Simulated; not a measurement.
Isoelectronic series with 70 electrons, all held in the configuration [Xe] 4f14 5d2, which need not be the ground one along the series. Method: scalar-relativistic Kohn-Sham, PBEsol, spin-polarised, spherical densities, point nucleus; open shells are filled with parallel spins first (spin-orbit coupling, left out, can overturn this in heavy ions); computed with a radial shooting solver on a logarithmic mesh with Libxc functionals. Total energies (hartree) and orbital eigenvalues (eV) (* marks an orbital that is empty in some or all of the ions):

[
 {"ion": "Db35+", "E (hartree)": "-38946.4958", "5d down*": "-1132.860", "5d up": "-1137.386", "5p down": "-1330.990", "5p up": "-1335.345"},
 {"ion": "Bh37+", "E (hartree)": "-40908.5591", "5d down*": "-1242.350", "5d up": "-1247.040", "5p down": "-1454.110", "5p up": "-1458.627"},
 {"ion": "Mt39+", "E (hartree)": "-42946.2105", "5d down*": "-1356.495", "5d up": "-1361.350", "5p down": "-1582.522", "5p up": "-1587.201"},
 {"ion": "Rg41+", "E (hartree)": "-45064.2600", "5d down*": "-1475.298", "5d up": "-1480.320", "5p down": "-1716.268", "5p up": "-1721.110"},
 {"ion": "Mc45+", "E (hartree)": "-49565.4596", "5d down*": "-1726.889", "5d up": "-1732.252", "5p down": "-1999.934", "5p up": "-2005.105"},
 {"ion": "Ts47+", "E (hartree)": "-51963.7748", "5d down*": "-1859.683", "5d up": "-1865.220", "5p down": "-2149.945", "5p up": "-2155.282"}
]

Time and hardware: 6 timed runs behind this needed 0.39 to 0.4 s of wall time each (median 0.39 s), on one thread (processor not recorded).
